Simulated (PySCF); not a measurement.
## Electronic structure of Rn⁺ (radon, charge +1) at the wB97X-V level

Configuration: [Xe] 4f14 5d10 6s1 6p6, 2S determinant (an excited configuration). All numbers are calculated (PySCF 2.14, a scalar-relativistic core potential, in aug-cc-pVQZ-PP with one added diffuse shell each of s, p, d, f, g type with ECP60MDF (8s8p6d4f3g, 117 functions)).

- Total energy: -287.6778 hartree
- One-electron energy: -489.3586 hartree
- Hartree (Coulomb) energy: 221.9323 hartree
- Exchange-correlation energy: -20.2515 hartree
- ⟨S²⟩: 0.7523
- ⟨L²⟩: 0.000
- Sum of ⟨r⟩: 33.53 bohr
- Sum of ⟨r²⟩: 59.81 bohr²
- Time after the integrals: of the order of 9 core-seconds

| shell | electrons | mean orbital energy (eV) | rms radius, mean of both spins (bohr) |
| --- | --- | --- | --- |
| 5s α | 1 | -218.66 | 0.825 |
| 5s β | 1 | -218.41 | 0.825 |
| 5p α | 3 | -147.47 | 0.930 |
| 5p β | 3 | -147.27 | 0.930 |
| 5d α | 5 | -62.567 | 1.15 |
| 5d β | 5 | -62.242 | 1.15 |
| 6s α | 1 | -37.198 | 1.95 |
| 6p α | 3 | -20.690 | 2.46 |
| 6p β | 3 | -19.505 | 2.46 |

Energies and moments cover only the electrons outside the core potential. Spin-orbit coupling, which splits the p, d and f shells strongly at this Z, is absent.
